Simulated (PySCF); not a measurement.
Cl$_{2}$O$_{2}$W (SMILES [O]=[W](=[O])([Cl])[Cl]), singlet, at a GFN2-xTB geometry (such geometries of metal compounds can be far from the true shape) (core potentials on W).

Input for PySCF:
```python
from pyscf import gto, scf, dft

mol = gto.M(
    atom='''
W     0.22070827   -0.04383696    0.07248437
O     1.42106711   -0.59757683   -0.95677366
O     0.71530292    0.17325209    1.65839413
Cl   -0.53569036    1.84374011   -0.68801677
Cl   -1.43039034   -1.45323815    0.04232223
''',
    basis='def2-svp',
    ecp={'W': 'def2-svp'},
    verbose=4,
)

mf = dft.RKS(mol)
mf.xc = 'pw91,pw91'
mf = mf.density_fit(auxbasis='def2-universal-jkfit')
mf.kernel()
```

**Question.** What is the computed total energy (PySCF with DF-PW91/def2-SVP)?

**Answer.** -1137.7668 Eh

**Question.** Predict the Mulliken (on the basis functions themselves) charges in atom order from DF-PW91/def2-SVP.

**Answer.** W1 0.80, O2 -0.26, O3 -0.26, Cl4 -0.14, Cl5 -0.14

**Question.** Give the HOMO-LUMO gap at the level DF-PW91/def2-SVP.

**Answer.** 4.17 eV

**Question.** Predict the dipole moment from DF-PW91/def2-SVP.

**Answer.** 1.77 D

**Question.** What HOMO energy does DF-PW91/def2-SVP give?

**Answer.** -7.98 eV

**Question.** Roughly what does it cost on one core?

**Answer.** about 15 core-seconds (a rough figure).
